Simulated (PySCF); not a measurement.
Series: substituted closo-dodecaborates B12X12(2-). All species are isolated molecules in the gas phase. Each species was relaxed from one start; no search for lower structures was made at this level. In the def2 sets, heavy atoms carry core potentials.

Calculation: PBE-D3(BJ)/def2-SVPD // B3LYP-D3(BJ)/def2-SVP (PySCF). 

```json
[
 {"species": "[B12Cl12]2-", "HOMO (eV)": "-0.66"},
 {"species": "[B12Br12]2-", "HOMO (eV)": "-0.81"},
 {"species": "[B12I12]2-", "HOMO (eV)": "-0.27"},
 {"species": "[B12(CN)12]2-", "HOMO (eV)": "-3.29"},
 {"species": "[B12(BO)12]2-", "HOMO (eV)": "…"}
]
```

Question: Complete the blanks.

Answer: 
- [B12(BO)12]2-, HOMO (eV): -3.61
